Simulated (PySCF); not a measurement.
HBeClSe, singlet, at a GFN2-xTB geometry (such geometries of metal compounds can be far from the true shape), with bond 4-3 at 1.4 times its length.

The PySCF input:
```python
from pyscf import gto, scf, mcscf
import numpy

mol = gto.Mole()
mol.atom = '''
    Be    0.601806   -0.366904   -0.215820
    Cl    2.056936   -1.096279   -0.855643
    Se   -1.051599    0.596704    0.410346
    H    -1.848464   -0.495676    1.876270
'''
mol.basis = 'def2-svp'
mol.charge = 0
mol.spin = 0
mol.verbose = 3
mol.build()

mf = scf.RHF(mol)
mf.kernel()
mc = mcscf.CASSCF(mf, 6, 4)
mc.fix_spin_(ss=0.0)
mc.kernel()
occ = numpy.linalg.eigvalsh(mc.fcisolver.make_rdm1(mc.ci, mc.ncas, mc.nelecas))[::-1]
ss = mc.fcisolver.spin_square(mc.ci, mc.ncas, mc.nelecas)[0]
print('natural occupations', occ.round(4), ' <S^2>', round(ss, 4))
```

**Question.** What natural occupations of the active orbitals does CASSCF(4,6)/def2-SVP in PySCF give?

**Answer.** 1.98, 1.88, 0.12, 0.01, 0.01, 0.00

**Question.** Estimate the total energy that CASSCF(4,6)/def2-SVP returns for this input.

**Answer.** -2874.2124 Eh

**Question.** Predict the nuclear repulsion energy from CASSCF(4,6)/def2-SVP.

**Answer.** 149.2310 Eh

**Question.** Predict the number of basis functions from CASSCF(4,6)/def2-SVP.

**Answer.** 64

**Question.** What is the computed SCF-reference dipole moment (CASSCF(4,6)/def2-SVP)?

**Answer.** 0.75 D

**Question.** Predict the SCF-reference HOMO energy from CASSCF(4,6)/def2-SVP.

**Answer.** -9.91 eV
